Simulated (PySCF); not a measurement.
Z-matrix (Å, degrees):
```
Hf
N 1 2.0690
C 2 1.4467 1 129.47
H 3 1.1096 2 110.71 1 -3.79
H 3 1.1187 4 107.50 2 122.81
H 3 1.1195 4 107.37 5 114.25
C 2 1.4500 3 113.23 4 179.42
H 7 1.1140 2 110.89 3 178.88
H 7 1.1190 8 106.86 2 -122.85
H 7 1.1193 8 106.86 9 -114.06
N 1 2.0692 2 108.96 3 110.01
C 11 1.4467 1 129.48 2 10.53
H 12 1.1096 11 110.71 1 3.42
H 12 1.1188 13 107.50 11 -122.83
H 12 1.1196 13 107.37 14 -114.25
C 11 1.4501 12 113.23 13 -179.58
H 16 1.1141 11 110.89 12 -178.80
H 16 1.1190 17 106.87 11 122.87
H 16 1.1193 17 106.86 18 114.06
N 1 2.0693 2 108.89 3 -10.63
C 20 1.4468 1 129.32 2 -109.47
H 21 1.1096 20 110.73 1 3.43
H 21 1.1188 22 107.49 20 -122.83
H 21 1.1196 22 107.36 23 -114.24
C 20 1.4501 21 113.20 22 -179.57
H 25 1.1139 20 110.89 21 -178.82
H 25 1.1190 26 106.88 20 122.85
H 25 1.1193 26 106.88 27 114.07
N 1 2.0693 2 110.42 3 -130.27
C 29 1.4467 1 129.41 2 -130.56
H 30 1.1096 29 110.73 1 -3.76
H 30 1.1187 31 107.49 29 122.82
H 30 1.1195 31 107.35 32 114.24
C 29 1.4500 30 113.22 31 179.41
H 34 1.1140 29 110.88 30 178.85
H 34 1.1190 35 106.87 29 -122.85
H 34 1.1193 35 106.86 36 -114.06
```
Charge 0, multiplicity 1.

### Question
Give the HOMO, dipole moment, total energy, HOMO–LUMO gap and charge on the central atom (Mulliken) at the level TPSSh-D3(BJ)/def2-TZVP // PBE-D3(BJ)/def2-SVP in PySCF.

### Answer

| Quantity | Value |
|---|---|
| HOMO | -5.11 eV |
| dipole moment | 0.01 D |
| total energy | -586.7085 Ha |
| HOMO–LUMO gap | 5.09 eV |
| charge on the central atom (Mulliken) | 0.95 e |
